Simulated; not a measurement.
## A barrier at the coupled-cluster level

Start structure (C₂H₈AlN, closed shell), relaxed at PBE0-D4/def2-TZVP:

```csv
atom,x (Å),y (Å),z (Å)
Al1,0.1477,-0.1039,-0.0169
N2,1.5942,-1.1171,-0.1847
C3,-1.6048,-0.9473,-0.2043
H4,-1.5384,-2.0240,-0.3819
C5,0.3855,1.8012,0.3459
H6,2.5426,-0.7866,-0.1086
H7,1.5893,-2.1069,-0.3707
H8,-2.2154,-0.7974,0.6924
H9,-2.1669,-0.5101,-1.0364
H10,-0.0863,2.0858,1.2924
H11,1.4378,2.0921,0.4023
H12,-0.0854,2.4143,-0.4297
```

The step: C₂H₈AlN ([CH3][Al]([CH3])[NH2]) → C₂H₅Al ([CH2][Al][CH3]) + NH₃ (still joined by a long Al–N bond); bonds formed: N2–H4; bonds broken: C3–H4; bonds weakened to dative contacts: Al1–N2. Basis: def2-TZVPP and def2-QZVPP; cores frozen in the correlated methods. Extrapolation: Hartree–Fock as exp(−7.88 √X), correlation as X^−2.97. Energies below are by CCSD(T) at an estimated basis limit (MP2 extrapolated from triple and quadruple zeta, plus CCSD(T) − MP2 in triple zeta).

(1) What are the electronic barrier and the energy of the step, from the start structure to the end structure? (An estimate is asked for; the value comes from the calculation.)

No T1 diagnostic of these runs exceeds 0.014. The restricted Hartree–Fock reference is unstable towards an unrestricted one at one or more of these structures.

## Answers

(1) Computed: Barrier 305.7 kJ/mol; step energy 236.3 kJ/mol (uphill); reverse barrier, their difference, 69.4 kJ/mol. Barrier and step energy count from the start structure, the reverse barrier from the end structure.

The saddle point: One imaginary mode of 1405i cm⁻¹.
```
  pair  start (Å)  saddle (Å)  end (Å)
 N2–H4       3.27        1.24     1.02
Al1–N2       1.77        1.96     2.05
 C3–H4       1.09        1.60     2.81
```

Zero-point energy (harmonic, PBE0-D4): ZPE is 253.9 kJ/mol at the start and 242.9 kJ/mol at the saddle, so the barrier goes from 305.7 to 294.8 kJ/mol.

Labels in which every atom is bracketed show which atoms are joined, not bond orders.

For scale, one of the runs: CCSD(T)/def2-TZVPP, 247 basis functions, launched by `dft run in.yaml --threads 4 --pin off --events-out ev --progress --plain --max-ram 9574MiB`. The run took 2.1 min on 4 CPU threads of an Intel Xeon (shared host), with 5 GiB of host memory at its peak.
